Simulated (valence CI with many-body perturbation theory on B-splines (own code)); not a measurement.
**E1 transitions of Fm68+**

Computed by configuration interaction combined with many-body perturbation theory (CI+MBPT): four valence electrons over a frozen Dirac-Fock core [Ar] 3d10, a basis of 11 s, 11 p, 10 d, 8 f, 5 g, 2 h functions for each j, with the one-electron correlation potential Σ1 (screened to all orders), the two-electron term Σ2, the three-electron term Σ3, Breit, model QED; selected single and double excitations, second order for the rest, scaled by the run's own slope (own B-spline code, finite nucleus).

No measured spectrum was set against this ion. As an estimate, large intervals hold to a few tenths of a per cent, small ones and those within an open d or f shell to about a per cent. Among the levels kept, up to 610 cm⁻¹ of a level comes from second order outside the variational space, and about a tenth of that is noise between levels of different J, which matters for small intervals.

Lines 151 to 200 of 572 in falling wavelength, among levels below 15401 × 10³ cm⁻¹, chosen from the strongest by gf and those to the six lowest levels. Wavelengths and rates use the calculated energies. Electric multipoles are in the length gauge, E1 and E2 with the static RPA response of the core. Weak lines are less certain than strong ones. Lines between different terms over intervals too small for the method are left out, as are lines whose strength nearly cancels. Where a level lies close to another of its J and parity, the split of strength between their lines is uncertain. The highest levels of a list are the least certain.

Levels are named by their leading jj configuration (3d3/2^4 stands for four electrons in 3d with j = 3/2), which in mixed levels can hold well under half, so a name can repeat and another be missing. Letters in brackets count levels of one name in rising energy.

```
λ vac (Å)                           Upper                           Lower   A (s⁻¹)  S (a.u.) with core polarisation  S without
    36.52  (4s 4p1/2 4d3/2 4d5/2) J=4 [a]      (4s 4p1/2 4p3/2 4d3/2) J=4  9.55e+10                         2.07e-02   2.15e-02
    36.24      (4s 4p1/2 4d5/2^2) J=1 [a]  (4s 4p1/2 4p3/2 4d5/2) J=2 [d]  3.25e+11                         2.29e-02   2.39e-02
    36.15      (4s 4p1/2 4d5/2^2) J=4 [b]  (4s 4p1/2 4p3/2 4d5/2) J=3 [d]  1.79e+12                         3.75e-01   3.91e-01
    36.15      (4s 4p1/2 4d5/2^2) J=3 [b]  (4s 4p1/2 4p3/2 4d5/2) J=2 [d]  2.00e+12                         3.27e-01   3.41e-01
    36.14      (4s 4p1/2 4d5/2^2) J=2 [b]  (4s 4p1/2 4p3/2 4d5/2) J=3 [d]  2.98e+11                         3.48e-02   3.62e-02
    36.08          (4s 4p1/2 4d5/2^2) J=5  (4s 4p1/2 4p3/2 4d5/2) J=4 [c]  9.93e+11                         2.53e-01   2.64e-01
    36.07  (4s 4p1/2 4d3/2 4d5/2) J=2 [e]  (4s 4p1/2 4p3/2 4d3/2) J=2 [d]  2.37e+11                         2.75e-02   2.86e-02
    35.96      (4s 4p1/2 4d5/2^2) J=2 [b]  (4s 4p1/2 4p3/2 4d5/2) J=2 [c]  5.34e+11                         6.12e-02   6.38e-02
    35.87      (4s 4p1/2 4d5/2^2) J=3 [b]  (4s 4p1/2 4p3/2 4d5/2) J=3 [d]  2.62e+11                         4.17e-02   4.36e-02
    35.86  (4s 4p1/2 4p3/2 4d5/2) J=1 [b]      (4s 4p1/2 4p3/2^2) J=1 [b]  2.38e+11                         1.63e-02   1.69e-02
    35.78              (4s^2 4d5/2^2) J=2          (4s^2 4p3/2 4d5/2) J=1  8.96e+11                         1.01e-01   1.06e-01
    35.77  (4s 4p1/2 4d3/2 4d5/2) J=2 [e]  (4s 4p1/2 4p3/2 4d3/2) J=1 [d]  1.63e+11                         1.84e-02   1.92e-02
    35.74      (4s 4p1/2 4d5/2^2) J=2 [b]  (4s 4p1/2 4p3/2 4d5/2) J=1 [c]  3.03e+11                         3.41e-02   3.55e-02
    35.74          (4s^2 4d3/2 4d5/2) J=3          (4s^2 4p3/2 4d3/2) J=3  3.12e+11                         4.92e-02   5.12e-02
    35.73  (4s 4p1/2 4d3/2 4d5/2) J=1 [b]  (4s 4p1/2 4p3/2 4d3/2) J=1 [c]  3.23e+11                         2.18e-02   2.28e-02
    35.71  (4s 4p1/2 4d3/2 4d5/2) J=3 [b]  (4s 4p1/2 4p3/2 4d3/2) J=2 [b]  2.37e+11                         3.73e-02   3.88e-02
    35.69      (4s 4p1/2 4d5/2^2) J=3 [b]  (4s 4p1/2 4p3/2 4d5/2) J=2 [c]  9.80e+10                         1.54e-02   1.60e-02
    35.68      (4s 4p1/2 4d5/2^2) J=4 [a]  (4s 4p1/2 4p3/2 4d5/2) J=3 [b]  5.65e+11                         1.14e-01   1.19e-01
    35.65  (4s 4p1/2 4d3/2 4d5/2) J=1 [c]  (4s 4p1/2 4p3/2 4d3/2) J=0 [b]  2.72e+11                         1.83e-02   1.90e-02
    35.64      (4s 4p1/2 4d5/2^2) J=1 [a]      (4s 4p1/2 4p3/2 4d5/2) J=0  4.93e+11                         3.30e-02   3.44e-02
    35.61       (4p1/2^2 4p3/2 4d5/2) J=2           (4p1/2^2 4p3/2^2) J=2  6.24e+11                         6.96e-02   7.24e-02
    35.56  (4s 4p1/2 4p3/2 4d5/2) J=1 [a]          (4s 4p1/2 4p3/2^2) J=0  3.81e+11                         2.54e-02   2.64e-02
    35.56      (4s 4p1/2 4d5/2^2) J=1 [a]  (4s 4p1/2 4p3/2 4d5/2) J=1 [c]  8.20e+11                         5.46e-02   5.70e-02
    35.54          (4s^2 4d3/2 4d5/2) J=4          (4s^2 4p3/2 4d3/2) J=3  9.41e+10                         1.88e-02   1.96e-02
    35.53  (4s 4p1/2 4p3/2 4d5/2) J=3 [a]          (4s 4p1/2 4p3/2^2) J=3  1.08e+11                         1.68e-02   1.75e-02
    35.53          (4s^2 4d3/2 4d5/2) J=3          (4s^2 4p3/2 4d3/2) J=2  1.26e+11                         1.95e-02   2.03e-02
    35.52          (4s 4p1/2^2 4d5/2) J=2          (4s 4p1/2^2 4p3/2) J=1  9.21e+11                         1.02e-01   1.06e-01
    35.50  (4s 4p1/2 4d3/2 4d5/2) J=3 [c]  (4s 4p1/2 4p3/2 4d3/2) J=2 [c]  1.26e+11                         1.95e-02   2.03e-02
    35.49              (4s^2 4d5/2^2) J=4          (4s^2 4p3/2 4d5/2) J=3  2.39e+12                         4.74e-01   4.94e-01
    35.48      (4s 4p1/2 4d3/2 4d5/2) J=0  (4s 4p1/2 4p3/2 4d3/2) J=1 [c]  6.79e+11                         1.50e-02   1.56e-02
    35.45      (4s 4p1/2 4d3/2 4d5/2) J=5      (4s 4p1/2 4p3/2 4d3/2) J=4  1.98e+11                         4.79e-02   4.98e-02
    35.40  (4s 4p1/2 4d3/2 4d5/2) J=3 [a]  (4s 4p1/2 4p3/2 4d3/2) J=3 [a]  2.96e+11                         4.53e-02   4.72e-02
    35.39      (4s 4p1/2 4d5/2^2) J=3 [a]  (4s 4p1/2 4p3/2 4d5/2) J=4 [c]  1.67e+11                         2.56e-02   2.67e-02
    35.37  (4s 4p1/2 4d3/2 4d5/2) J=1 [b]  (4s 4p1/2 4p3/2 4d3/2) J=1 [b]  3.85e+11                         2.53e-02   2.63e-02
    35.25      (4s 4p1/2 4d5/2^2) J=2 [a]  (4s 4p1/2 4p3/2 4d5/2) J=1 [a]  3.91e+11                         4.23e-02   4.40e-02
    35.25          (4s^2 4p3/2 4d5/2) J=2              (4s^2 4p3/2^2) J=2  8.18e+11                         8.84e-02   9.21e-02
    35.22              (4s^2 4d5/2^2) J=2          (4s^2 4p3/2 4d5/2) J=3  3.22e+11                         3.48e-02   3.62e-02
    35.21  (4s 4p1/2 4d3/2 4d5/2) J=1 [c]  (4s 4p1/2 4p3/2 4d3/2) J=1 [d]  5.99e+11                         3.87e-02   4.03e-02
    35.19  (4s 4p1/2 4d3/2 4d5/2) J=3 [c]  (4s 4p1/2 4p3/2 4d3/2) J=3 [b]  1.95e+11                         2.94e-02   3.06e-02
    35.17          (4s 4p1/2 4d5/2^2) J=0  (4s 4p1/2 4p3/2 4d5/2) J=1 [b]  1.36e+12                         2.92e-02   3.04e-02
    35.15  (4s 4p1/2 4d3/2 4d5/2) J=4 [a]  (4s 4p1/2 4p3/2 4d3/2) J=3 [a]  2.70e+11                         5.21e-02   5.43e-02
    35.11          (4s 4p1/2 4d5/2^2) J=5  (4s 4p1/2 4p3/2 4d5/2) J=4 [b]  8.77e+11                         2.06e-01   2.14e-01
    35.04      (4s 4p1/2 4d5/2^2) J=1 [b]  (4s 4p1/2 4p3/2 4d5/2) J=2 [c]  1.09e+12                         6.96e-02   7.26e-02
    35.02  (4s 4p1/2 4d3/2 4d5/2) J=2 [b]  (4s 4p1/2 4p3/2 4d3/2) J=2 [b]  5.90e+11                         6.25e-02   6.51e-02
    35.02      (4s 4p1/2 4d5/2^2) J=4 [a]  (4s 4p1/2 4p3/2 4d5/2) J=3 [a]  1.27e+12                         2.42e-01   2.52e-01
    35.02          (4s^2 4d3/2 4d5/2) J=2          (4s^2 4p3/2 4d3/2) J=1  1.54e+11                         1.63e-02   1.70e-02
    35.01          (4s^2 4p1/2 4d5/2) J=2          (4s^2 4p1/2 4p3/2) J=2  1.64e+11                         1.74e-02   1.81e-02
    35.00  (4s 4p1/2 4d3/2 4d5/2) J=2 [c]  (4s 4p1/2 4p3/2 4d3/2) J=2 [c]  2.58e+11                         2.73e-02   2.84e-02
    34.96  (4s 4p1/2 4d3/2 4d5/2) J=3 [a]  (4s 4p1/2 4p3/2 4d3/2) J=2 [a]  3.46e+11                         5.11e-02   5.33e-02
    34.95  (4s 4p1/2 4d3/2 4d5/2) J=4 [b]      (4s 4p1/2 4p3/2 4d3/2) J=4  1.64e+11                         3.12e-02   3.25e-02
```

Time and hardware: the run behind this needed 2.6 min (wall time) on one thread of Arm Neoverse V1. The host was shared, so the time is rough.
